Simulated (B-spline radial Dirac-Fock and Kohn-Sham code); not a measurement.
**Electron momentum distribution of Fr⁸¹⁺: Compton profiles**

System: the Fr⁸¹⁺ ion, [He] 2s2 2p2.

Calculated with a radial B-spline solver, using the impulse approximation on Dirac-Fock orbitals of the configuration average with a finite nucleus. pz is in atomic units of momentum; subshell profiles are per electron, for a selection of subshells; open shells are spread over both j values by their weights.

| pz | J total | J 1s1/2 | J 2p1/2 | J 2p3/2 |
| --- | --- | --- | --- | --- |
| 0 | 0.1012 | 0.00806 | 0.0134 | 0.0155 |
| 1.4 | 0.1009 | 0.00805 | 0.0134 | 0.0155 |
| 2.1 | 0.1004 | 0.00805 | 0.0134 | 0.0155 |
| 3.1 | 0.09947 | 0.00804 | 0.0134 | 0.0155 |
| 4.5 | 0.09759 | 0.00801 | 0.0134 | 0.0155 |
| 6.7 | 0.09343 | 0.00795 | 0.0134 | 0.0154 |
| 9.8 | 0.08558 | 0.00782 | 0.0132 | 0.0151 |
| 14 | 0.07284 | 0.00759 | 0.0127 | 0.0143 |
| 21 | 0.05176 | 0.00705 | 0.0110 | 0.0117 |
| 31 | 0.03061 | 0.00608 | 0.00751 | 0.00705 |
| 45 | 0.01666 | 0.00462 | 0.00353 | 0.00269 |
| 66 | 0.008370 | 0.00280 | 0.00101 | 0.000569 |
| 96 | 0.003535 | 0.00130 | 0.000207 | 7.89e-05 |
| 140 | 0.001170 | 0.000457 | 3.53e-05 | 8.22e-06 |

J(0) = 0.1012. The 2s1/2 subshell gives the largest part, 55 %.

Mean momentum ⟨p⟩ by subshell (a.u.): 1s1/2 101, 2s1/2 37.2, 2p1/2 48.2, 2p3/2 40.3.
